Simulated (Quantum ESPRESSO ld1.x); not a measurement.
Pu4+, configuration [Hg] 5f4 6p5.75 7s0.25 (fractional occupations, a model configuration). All-electron calculation, Dirac Kohn-Sham, BLYP, spin-unpolarised, spherical densities, point nucleus; open shells fill j = l - 1/2 first. Program: ld1.x of Quantum ESPRESSO 7.5.

X-ray form factor f0, the Fourier transform of the density (f0(0) = 90):

sin(theta)/lambda (1/angstrom)  f0 (electrons)
0.05                                    89.126
0.1                                     86.679
0.15                                    83.104
0.2                                     78.918
0.25                                    74.562
0.3                                     70.336
0.4                                     62.807
0.5                                     56.586
0.6                                     51.362
0.8                                     42.923
1                                       36.451
1.25                                    30.215
1.5                                     25.263
2                                       18.349

Timing: the run behind this needed 2.2 s (wall time) on one thread (processor not recorded).
